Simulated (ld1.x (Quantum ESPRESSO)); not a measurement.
## How hard is this Mg (Z = 12) TM semilocal potential?

ld1.x (Quantum ESPRESSO) 7.5 input, shortened:

```
&input
   title='Mg', zed=12., rel=1, dft='PBE', iswitch=3,
   config='[Ne] 3s1 3p0 3d-2'
 /
 &inputp
   pseudotype=1, tm=.true., lloc=0,
   nlcc=.true., rcore=1.70
 /
3
3P  2  1   0.00   0.00  2.35  2.35  0.0
3D  3  2  -2.00   0.10  2.50  2.50  0.0
3S  1  0   1.00   0.00  2.40  2.40  0.0
 &test
   configts(1)='3s1 3p0'
 /
```

The pseudo-atom Hamiltonian at the reference potential is diagonalised in spherical Bessel functions j_l(qr) that vanish at 20 bohr, with q² up to the cutoff. All-electron valence levels (Ry): 3p -0.5180, 3s -0.8363.

How do the lowest levels (Ry) of each channel move with the cutoff, and are there ghosts?

```
cutoff (Ry)     p #1     d #1     s #1  Σ f·Δε (mRy)
          8  -0.5179  -0.2068  -0.8345           1.7
         10  -0.5179  -0.2074  -0.8349           1.3
         12  -0.5179  -0.2078  -0.8350           1.3
         18  -0.5180  -0.2082  -0.8358           0.5
         21  -0.5180  -0.2082  -0.8361           0.2
         25  -0.5180  -0.2082  -0.8362           0.1
        400  -0.5180  -0.2082  -0.8363           0.0
```

Result: no extra level below or beside the all-electron valence levels (p, d, s tested); the semilocal form is local in each channel, so this says nothing of the separable form that plane-wave codes build from it; 10 mRy is reached at 6 Ry and 1 mRy at 18 Ry.

Cost: the run behind this took 1.1 s of wall time on one thread (processor not recorded).
